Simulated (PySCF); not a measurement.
PySCF input file for CH3F3O3Si, SMILES O[Si](O)(O)C(F)(F)F, M06-2X/def2-TZVP. Coordinates come from a PBE0-D3(BJ)/def2-SVP optimisation. One conformer was computed; it need not be the lowest.

```python
import numpy as np
from pyscf import gto, scf, dft, lo
from pyscf.data import radii

mol = gto.M(
    atom='''
    O    -1.43571819    0.59712899    1.37697005
    Si    0.00000000    0.00000000    0.86083861
    O     1.23498797    0.94480394    1.37697004
    O     0.20073023   -1.54193293    1.37697004
    C    -0.00000000   -0.00000000   -1.06118194
    F    -0.40989993    1.17838428   -1.56261091
    F     1.22546068   -0.23420838   -1.56261091
    F    -0.81556075   -0.94417589   -1.56261091
    H    -1.65864084    1.50533606    1.15285492
    H     2.13297970    0.68375708    1.15285491
    H    -0.47433884   -2.18909314    1.15285491
    ''',
    basis='def2-TZVP',
    charge=0,
    spin=0,
    symmetry=True,
    max_memory=1600,
    verbose=4,
)
mf = dft.RKS(mol, xc='m06-2x').density_fit(auxbasis='def2-universal-jkfit')
mf.grids.level = 4
mf.conv_tol = 1e-10
mf.max_cycle = 100
mf.kernel()
mf.analyze()

dm = mf.make_rdm1()
dma, dmb = (dm[0], dm[1]) if dm.ndim == 3 else (dm / 2, dm / 2)
S, Zs, sl = mol.intor('int1e_ovlp'), mol.atom_charges(), mol.aoslice_by_atom()[:, 2:]
def atom_sum(d, blocks=sl):
    return np.array([d[p0:p1].sum() for p0, p1 in blocks])
pop = {'Mulliken': (atom_sum(np.diag(dma @ S)), atom_sum(np.diag(dmb @ S)))}
for name, c in (('lowdin', lo.orth_ao(mol, 'lowdin', pre_orth_ao=None)), ('meta_lowdin', lo.orth_ao(mol, 'meta_lowdin'))):
    c = S @ c
    pop[name] = (atom_sum(np.diag(c.T @ dma @ c)), atom_sum(np.diag(c.T @ dmb @ c)))
orbo = mf.mo_coeff[:, mf.mo_occ > 0]
c = S @ lo.vec_lowdin(lo.iao.iao(mol, orbo), S)
ref = lo.iao.reference_mol(mol).aoslice_by_atom()[:, 2:]
pop['IAO'] = (atom_sum(np.diag(c.T @ dma @ c), ref), atom_sum(np.diag(c.T @ dmb @ c), ref))
for name, (a, b) in pop.items():
    print(name, 'charges', (Zs - a - b).round(4), 'spin', (a - b).round(4))
PS, RS = (dma + dmb) @ S, (dma - dmb) @ S
mayer = np.array([[(PS[a:b, c:d] * PS[c:d, a:b].T + RS[a:b, c:d] * RS[c:d, a:b].T).sum() for c, d in sl] for a, b in sl])
c = S @ lo.orth_ao(mol, 'lowdin', pre_orth_ao=None)
wa, wb = c.T @ dma @ c, c.T @ dmb @ c
wiberg = np.array([[2 * (wa[a:b, e:f]**2 + wb[a:b, e:f]**2).sum() for e, f in sl] for a, b in sl])
for i in range(mol.natm):
    for j in range(i):
        if max(mayer[i, j], wiberg[i, j]) > 0.1:
            print(f'bond order {mol.atom_symbol(j)}{j + 1}-{mol.atom_symbol(i)}{i + 1}: Mayer {mayer[i, j]:.3f}, Wiberg (Lowdin) {wiberg[i, j]:.3f}')
# multipoles about the centre of nuclear charge
Zn = np.array([gto.charge(mol.atom_pure_symbol(i)) for i in range(mol.natm)])
O = Zn @ mol.atom_coords() / Zn.sum()
R = mol.atom_coords() - O
with mol.with_common_orig(O):
    r, rr = mol.intor('int1e_r'), mol.intor('int1e_rr').reshape(3, 3, mol.nao, mol.nao)
dip = (Zs @ R - np.einsum('xij,ij->x', r, dma + dmb)) * 2.541746473
q2 = np.einsum('a,ax,ay->xy', Zs, R, R) - np.einsum('xyij,ij->xy', rr, dma + dmb)
quad = (1.5 * q2 - 0.5 * np.trace(q2) * np.eye(3)) * 1.3450342
print('dipole / D', dip.round(4), 'traceless quadrupole (Buckingham) / D A', quad.round(4))
# charges fitted to the electrostatic potential on shells of 1.4 to 2.0 van der Waals radii
rv = radii.VDW[Zn]
leb = dft.LebedevGrid.MakeAngularGrid(50)[:, :3]
pts = np.vstack([p for s in (1.4, 1.6, 1.8, 2.0) for i in range(mol.natm) for p in [mol.atom_coord(i) + s * rv[i] * leb]
                 for p in [p[(np.linalg.norm(p[:, None] - mol.atom_coords(), axis=2) >= s * rv - 1e-6).all(1)]]])
A = 1 / np.linalg.norm(pts[:, None] - mol.atom_coords(), axis=2)
V = A @ Zs - np.hstack([np.einsum('gij,ij->g', mol.intor('int1e_grids', grids=p), dma + dmb) for p in np.array_split(pts, 40)])
n = mol.natm
esp = np.linalg.solve(np.block([[A.T @ A, np.ones((n, 1))], [np.ones((1, n)), np.zeros((1, 1))]]), np.r_[A.T @ V, mol.charge])[:n]
print('ESP charges', esp.round(4))
```

Program output:

```
PySCF version 2.14.0

[INPUT] verbose = 4
[INPUT] num. atoms = 11
[INPUT] num. electrons = 74
[INPUT] charge = 0
[INPUT] spin (= nelec alpha-beta = 2S) = 0
[INPUT] symmetry True subgroup None
[INPUT] Mole.unit = angstrom
[INPUT] Symbol           X                Y                Z      unit          X                Y                Z       unit  Magmom
[INPUT]  1 O     -1.435718190000   0.597128990000   1.376970050000 AA   -2.713114171156   1.128410252138   2.602096276229 Bohr   0.0
[INPUT]  2 Si     0.000000000000   0.000000000000   0.860838610000 AA    0.000000000000   0.000000000000   1.626749210351 Bohr   0.0
[INPUT]  3 O      1.234987970000   0.944803940000   1.376970040000 AA    2.333789030433   1.785420688010   2.602096257331 Bohr   0.0
[INPUT]  4 O      0.200730230000  -1.541932930000   1.376970040000 AA    0.379325159621  -2.913830940148   2.602096257331 Bohr   0.0
[INPUT]  5 C      0.000000000000   0.000000000000  -1.061181940000 AA    0.000000000000   0.000000000000  -2.005343234935 Bohr   0.0
[INPUT]  6 F     -0.409899930000   1.178384280000  -1.562610910000 AA   -0.774598606178   2.226823558693  -2.952906659157 Bohr   0.0
[INPUT]  7 F      1.225460680000  -0.234208380000  -1.562610910000 AA    2.315785061623  -0.442589694278  -2.952906659157 Bohr   0.0
[INPUT]  8 F     -0.815560750000  -0.944175890000  -1.562610910000 AA   -1.541186455445  -1.784233845517  -2.952906659157 Bohr   0.0
[INPUT]  9 H     -1.658640840000   1.505336060000   1.152854920000 AA   -3.134376926619   2.844672878832   2.178580060157 Bohr   0.0
[INPUT] 10 H      2.132979700000   0.683757080000   1.152854910000 AA    4.030747462257   1.292113616932   2.178580041260 Bohr   0.0
[INPUT] 11 H     -0.474338840000  -2.189093140000   1.152854910000 AA   -0.896370497844  -4.136786495764   2.178580041260 Bohr   0.0

nuclear repulsion = 536.714942238474
point group symmetry = C3, use subgroup C1
symmetry origin: [2.55368401e-09 2.29831553e-09 2.80905249e-09]
symmetry axis x: [ 9.99869530e-01  1.61531168e-02 -6.84973642e-12]
symmetry axis y: [-1.61531168e-02  9.99869530e-01  1.03777394e-09]
symmetry axis z: [ 2.36121276e-11 -1.03752794e-09  1.00000000e+00]
num. orbitals of irrep A = 272
number of shells = 102
number of NR pGTOs = 409
number of NR cGTOs = 272
basis = def2-TZVP
ecp = {}


******** <class 'pyscf.df.df_jk.DFRKS'> ********
method = DFRKS
initial guess = minao
damping factor = 0
level_shift factor = 0
DIIS = <class 'pyscf.scf.diis.CDIIS'>
diis_start_cycle = 1
diis_space = 8
diis_damp = 0
SCF conv_tol = 1e-10
SCF conv_tol_grad = None
SCF max_cycles = 100
direct_scf = False
XC library pyscf.dft.libxc version 7.1.2
    S. Lehtola, C. Steigemann, M. J. T. Oliveira, and M. A. L. Marques,  SoftwareX 7, 1–5 (2018)
XC functionals = m06-2x
    Y. Zhao and D. G. Truhlar,  Theor. Chem. Acc. 120, 215 (2008)
    Y. Zhao and D. G. Truhlar,  Theor. Chem. Acc. 120, 215 (2008)
radial grids:
    Treutler-Ahlrichs [JCP 102, 346 (1995); DOI:10.1063/1.469408] (M4) radial grids

becke partition: Becke, JCP 88, 2547 (1988); DOI:10.1063/1.454033
pruning grids: <function nwchem_prune>
grids dens level: 4
symmetrized grids: True
atomic radii adjust function: <function treutler_atomic_radii_adjust>
small_rho_cutoff = 0
Set gradient conv threshold to 1e-05
Initial guess from minao.
tot grids = 275944
******** <class 'pyscf.df.df.DF'> ********
auxbasis = def2-universal-jkfit
init E= -855.896172954998
  HOMO = -0.346282909277555  LUMO = -0.0180404598246219  gap/eV = 8.93193
cycle= 1 E= -854.53572951649  delta_E= 1.36  |g|=  1.3  |ddm|= 2.73
  HOMO = -0.335411045459997  LUMO = 0.0378520658315698  gap/eV = 10.15701
cycle= 2 E= -854.391336567855  delta_E= 0.144  |g|= 1.66  |ddm|=  1.4
  HOMO = -0.392080551305307  LUMO = 0.02938693680473  gap/eV = 11.46871
cycle= 3 E= -854.832928895689  delta_E= -0.442  |g|= 0.0521  |ddm|= 0.767
  HOMO = -0.39483787152626  LUMO = 0.0321974947784018  gap/eV = 11.62022
cycle= 4 E= -854.833494172614  delta_E= -0.000565  |g|= 0.018  |ddm|= 0.0498
  HOMO = -0.396195023669997  LUMO = 0.032323361476158  gap/eV = 11.66058
cycle= 5 E= -854.833562083832  delta_E= -6.79e-05  |g|= 0.00562  |ddm|= 0.0186
  HOMO = -0.395796475140169  LUMO = 0.032237999009154  gap/eV = 11.64741
cycle= 6 E= -854.833568628795  delta_E= -6.54e-06  |g|= 0.00147  |ddm|= 0.00478
  HOMO = -0.39590622648276  LUMO = 0.0321824661423538  gap/eV = 11.64889
cycle= 7 E= -854.833568993432  delta_E= -3.65e-07  |g|= 0.00079  |ddm|= 0.00145
  HOMO = -0.395903655033892  LUMO = 0.0322068807171242  gap/eV = 11.64948
cycle= 8 E= -854.833569092391  delta_E= -9.9e-08  |g|= 8.56e-05  |ddm|= 0.00047
  HOMO = -0.39590086023563  LUMO = 0.0322100199630132  gap/eV = 11.64949
cycle= 9 E= -854.833569094467  delta_E= -2.08e-09  |g|= 2.04e-05  |ddm|= 0.000117
  HOMO = -0.395904582393812  LUMO = 0.0322092726058931  gap/eV = 11.64957
cycle= 10 E= -854.833569094571  delta_E= -1.04e-10  |g|= 5.39e-06  |ddm|= 2.81e-05
  HOMO = -0.395903431609155  LUMO = 0.032209476123474  gap/eV = 11.64955
[...]
pop of  3 O 1s            1.99998
pop of  3 O 2s            1.62416
pop of  3 O 3s            0.00289
pop of  3 O 4s            0.00105
pop of  3 O 5s            0.00010
pop of  3 O 2px           1.71007
pop of  3 O 2py           1.53652
pop of  3 O 2pz           1.85355
pop of  3 O 3px           0.00404
pop of  3 O 3py           0.00389
pop of  3 O 3pz           0.00546
pop of  3 O 4px           0.00076
pop of  3 O 4py           0.00185
pop of  3 O 4pz           0.00082
pop of  3 O 3dxy          0.00321
pop of  3 O 3dyz          0.00220
pop of  3 O 3dz^2         0.00252
pop of  3 O 3dxz          0.00273
pop of  3 O 3dx2-y2       0.00253
pop of  3 O 4dxy          0.00026
pop of  3 O 4dyz          0.00029
pop of  3 O 4dz^2         0.00028
pop of  3 O 4dxz          0.00025
pop of  3 O 4dx2-y2       0.00032
pop of  3 O 4f-3          0.00034
pop of  3 O 4f-2          0.00010
pop of  3 O 4f-1          0.00019
pop of  3 O 4f+0          0.00022
pop of  3 O 4f+1          0.00010
pop of  3 O 4f+2          0.00012
pop of  3 O 4f+3          0.00027
pop of  4 C 1s            1.99996
pop of  4 C 2s            0.98801
pop of  4 C 3s            0.01068
pop of  4 C 4s            0.00177
pop of  4 C 5s            0.00032
pop of  4 C 2px           0.64676
pop of  4 C 2py           0.64676
pop of  4 C 2pz           1.10081
pop of  4 C 3px           0.01223
pop of  4 C 3py           0.01223
pop of  4 C 3pz           0.00840
pop of  4 C 4px           0.00060
pop of  4 C 4py           0.00060
pop of  4 C 4pz           0.00423
pop of  4 C 3dxy          0.00600
pop of  4 C 3dyz          0.00442
pop of  4 C 3dz^2         0.01098
pop of  4 C 3dxz          0.00442
pop of  4 C 3dx2-y2       0.00600
pop of  4 C 4dxy          0.00032
pop of  4 C 4dyz          0.00073
pop of  4 C 4dz^2         0.00094
pop of  4 C 4dxz          0.00073
pop of  4 C 4dx2-y2       0.00032
pop of  4 C 4f-3          0.00081
pop of  4 C 4f-2          0.00015
pop of  4 C 4f-1          0.00044
pop of  4 C 4f+0          0.00100
pop of  4 C 4f+1          0.00044
pop of  4 C 4f+2          0.00015
pop of  4 C 4f+3          0.00066
pop of  5 F 1s            1.99999
pop of  5 F 2s            1.83418
pop of  5 F 3s            0.00502
pop of  5 F 4s            0.00076
pop of  5 F 5s            0.00004
pop of  5 F 2px           1.89949
pop of  5 F 2py           1.64261
pop of  5 F 2pz           1.88881
pop of  5 F 3px           0.00275
pop of  5 F 3py           0.00214
pop of  5 F 3pz           0.00362
pop of  5 F 4px           0.00041
pop of  5 F 4py           0.00057
pop of  5 F 4pz           0.00040
pop of  5 F 3dxy          0.00199
pop of  5 F 3dyz          0.00220
pop of  5 F 3dz^2         0.00107
pop of  5 F 3dxz          0.00057
pop of  5 F 3dx2-y2       0.00237
pop of  5 F 4dxy          0.00022
pop of  5 F 4dyz          0.00023
pop of  5 F 4dz^2         0.00011
pop of  5 F 4dxz          0.00007
pop of  5 F 4dx2-y2       0.00026
pop of  5 F 4f-3          0.00008
pop of  5 F 4f-2          0.00006
pop of  5 F 4f-1          0.00007
pop of  5 F 4f+0          0.00005
pop of  5 F 4f+1          0.00001
pop of  5 F 4f+2          0.00008
pop of  5 F 4f+3          0.00011
pop of  6 F 1s            1.99999
pop of  6 F 2s            1.83418
pop of  6 F 3s            0.00502
pop of  6 F 4s            0.00076
pop of  6 F 5s            0.00004
pop of  6 F 2px           1.61883
pop of  6 F 2py           1.92328
pop of  6 F 2pz           1.88881
pop of  6 F 3px           0.00207
pop of  6 F 3py           0.00282
pop of  6 F 3pz           0.00362
pop of  6 F 4px           0.00058
pop of  6 F 4py           0.00040
pop of  6 F 4pz           0.00040
pop of  6 F 3dxy          0.00158
pop of  6 F 3dyz          0.00042
pop of  6 F 3dz^2         0.00107
pop of  6 F 3dxz          0.00235
pop of  6 F 3dx2-y2       0.00278
pop of  6 F 4dxy          0.00018
pop of  6 F 4dyz          0.00005
pop of  6 F 4dz^2         0.00011
pop of  6 F 4dxz          0.00025
pop of  6 F 4dx2-y2       0.00029
pop of  6 F 4f-3          0.00008
pop of  6 F 4f-2          0.00004
pop of  6 F 4f-1          0.00000
pop of  6 F 4f+0          0.00005
pop of  6 F 4f+1          0.00007
pop of  6 F 4f+2          0.00011
pop of  6 F 4f+3          0.00011
pop of  7 F 1s            1.99999
pop of  7 F 2s            1.83418
pop of  7 F 3s            0.00502
pop of  7 F 4s            0.00076
pop of  7 F 5s            0.00004
pop of  7 F 2px           1.79484
pop of  7 F 2py           1.74727
pop of  7 F 2pz           1.88881
pop of  7 F 3px           0.00252
pop of  7 F 3py           0.00237
pop of  7 F 3pz           0.00362
pop of  7 F 4px           0.00048
pop of  7 F 4py           0.00050
pop of  7 F 4pz           0.00040
pop of  7 F 3dxy          0.00297
pop of  7 F 3dyz          0.00154
pop of  7 F 3dz^2         0.00107
pop of  7 F 3dxz          0.00124
pop of  7 F 3dx2-y2       0.00140
pop of  7 F 4dxy          0.00031
pop of  7 F 4dyz          0.00017
pop of  7 F 4dz^2         0.00011
pop of  7 F 4dxz          0.00013
pop of  7 F 4dx2-y2       0.00017
pop of  7 F 4f-3          0.00008
pop of  7 F 4f-2          0.00012
pop of  7 F 4f-1          0.00004
pop of  7 F 4f+0          0.00005
pop of  7 F 4f+1          0.00003
pop of  7 F 4f+2          0.00003
pop of  7 F 4f+3          0.00011
pop of  8 H 1s            0.61344
pop of  8 H 2s            0.00755
pop of  8 H 3s            0.00590
pop of  8 H 2px           0.00133
pop of  8 H 2py           0.00085
pop of  8 H 2pz           0.00148
pop of  9 H 1s            0.61344
pop of  9 H 2s            0.00755
pop of  9 H 3s            0.00590
pop of  9 H 2px           0.00076
pop of  9 H 2py           0.00142
pop of  9 H 2pz           0.00148
pop of  10 H 1s           0.61344
pop of  10 H 2s           0.00755
pop of  10 H 3s           0.00590
pop of  10 H 2px          0.00118
pop of  10 H 2py          0.00100
pop of  10 H 2pz          0.00148
 [note: PySCF takes these on meta-Lowdin orbitals]
 ** Mulliken atomic charges  **
charge of    0O =     -0.76109
charge of    1Si =      1.51781
charge of    2O =     -0.76109
charge of    3O =     -0.76109
charge of    4C =      0.52815
charge of    5F =     -0.29034
charge of    6F =     -0.29034
charge of    7F =     -0.29034
charge of    8H =      0.36944
charge of    9H =      0.36945
charge of   10H =      0.36944
Dipole moment(X, Y, Z, Debye):  0.00000,  0.00011,  0.60971
Mulliken charges [-0.5307  0.7582 -0.5307 -0.5307  0.3437 -0.1872 -0.1873 -0.1873  0.3506
  0.3506  0.3506] spin [0. 0. 0. 0. 0. 0. 0. 0. 0. 0. 0.]
lowdin charges [-0.0778 -0.1229 -0.0778 -0.0778 -0.7322  0.1693  0.1693  0.1693  0.1935
  0.1935  0.1935] spin [0. 0. 0. 0. 0. 0. 0. 0. 0. 0. 0.]
meta_lowdin charges [-0.7611  1.5178 -0.7611 -0.7611  0.5281 -0.2903 -0.2903 -0.2903  0.3694
  0.3694  0.3694] spin [0. 0. 0. 0. 0. 0. 0. 0. 0. 0. 0.]
IAO charges [-0.813   1.6645 -0.813  -0.813   0.5159 -0.302  -0.302  -0.302   0.3882
  0.3882  0.3882] spin [0. 0. 0. 0. 0. 0. 0. 0. 0. 0. 0.]
bond order O1-Si2: Mayer 1.228, Wiberg (Lowdin) 1.685
bond order Si2-O3: Mayer 1.228, Wiberg (Lowdin) 1.685
bond order Si2-O4: Mayer 1.228, Wiberg (Lowdin) 1.685
bond order Si2-C5: Mayer 0.895, Wiberg (Lowdin) 0.899
bond order C5-F6: Mayer 1.063, Wiberg (Lowdin) 1.761
bond order C5-F7: Mayer 1.063, Wiberg (Lowdin) 1.761
bond order C5-F8: Mayer 1.063, Wiberg (Lowdin) 1.761
bond order O1-H9: Mayer 0.858, Wiberg (Lowdin) 1.008
bond order Si2-H9: Mayer 0.032, Wiberg (Lowdin) 0.109
bond order Si2-H10: Mayer 0.032, Wiberg (Lowdin) 0.109
bond order O3-H10: Mayer 0.858, Wiberg (Lowdin) 1.008
bond order Si2-H11: Mayer 0.032, Wiberg (Lowdin) 0.109
bond order O4-H11: Mayer 0.858, Wiberg (Lowdin) 1.008
dipole / D [0.000e+00 1.000e-04 6.097e-01] traceless quadrupole (Buckingham) / D A [[ 5.68710e+00  1.00000e-04 -0.00000e+00]
 [ 1.00000e-04  5.68720e+00 -0.00000e+00]
 [-0.00000e+00 -0.00000e+00 -1.13743e+01]]
ESP charges [-0.6134  0.8038 -0.6099 -0.6128  0.0659 -0.1105 -0.1097 -0.1112  0.4328
  0.4315  0.4334]
```

The run converged.

Cost: around 2.2 core-minutes (rough).
